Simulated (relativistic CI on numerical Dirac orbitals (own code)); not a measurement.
# Hyperfine structure of Pa²⁵⁺, mass number 231

Calculated at this level of theory: Dirac-Coulomb-Breit CI, separate exchange-only KLI orbitals for each configuration, model QED, unscaled Slater integrals (own radial code, finite nucleus).

CI space (outside the closed core [Kr] 4d10): 4f¹⁴5s²5p⁴, 4f¹⁴5s5p⁵, 4f¹⁴5s²5p³5d, 4f¹⁴5p⁶, 4f¹⁴5s5p⁴5d, 4f¹⁴5s²5p³5f, 4f¹³5s²5p⁵, 4f¹⁴5s5p⁴5f, 4f¹⁴5s²5p³5g, 4f¹⁴5p⁵5d, 4f¹⁴5s²5p³6s. Double excitations out of closed p, d and f shells are left out; levels of such configurations are missing from the list, as are those of other unlisted configurations, and high levels can miss mixing partners.

Nuclear spin I = 3/2, μ = 1.99 μN, Q = -1.72 b (tables of Stone and Pyykkö). The electronic factors are computed for point nuclear moments, without core polarisation or the Bohr-Weisskopf and QED corrections.

```csv
Level,E (cm⁻¹),A (GHz),B (GHz)
4f¹⁴5s²5p⁴ ³P2,0,38.51,-13.5
4f¹⁴5s²5p⁴ ³P1,487839,-81.43,53.2
4f¹⁴5s²5p⁴ ¹D2,510505,159.9,120
4f¹⁴5s5p⁵ ³P°2,1042013,338,99.7
```

Levels with J = 0, under 50 % of one LS term, or S terms without an open s electron are left out. Small factors come from cancelling terms and can be off by tens of per cent or more.

At this charge energies of transitions that change n are usually good to better than 1 %, and those within a shell (Δn = 0) to a few per cent.

Give the hyperfine levels of 4f¹⁴5s²5p⁴ ³P1 relative to its centre of gravity.

With K = F(F + 1) − I(I + 1) − J(J + 1), E = AK/2 + B[¾K(K + 1) − I(I + 1)J(J + 1)]/[2I(2I − 1)J(2J − 1)]: F = 1/2: 270, F = 3/2: 28.28, F = 5/2: -108.9 GHz.

LS names give the leading component of a level, which can be under half, so a name can repeat, a term be missing and a line seem to break the LS rules.

Timing: the calculation behind this took 0.9 s on one thread of Arm Neoverse V2. The host was shared, so the time is rough.
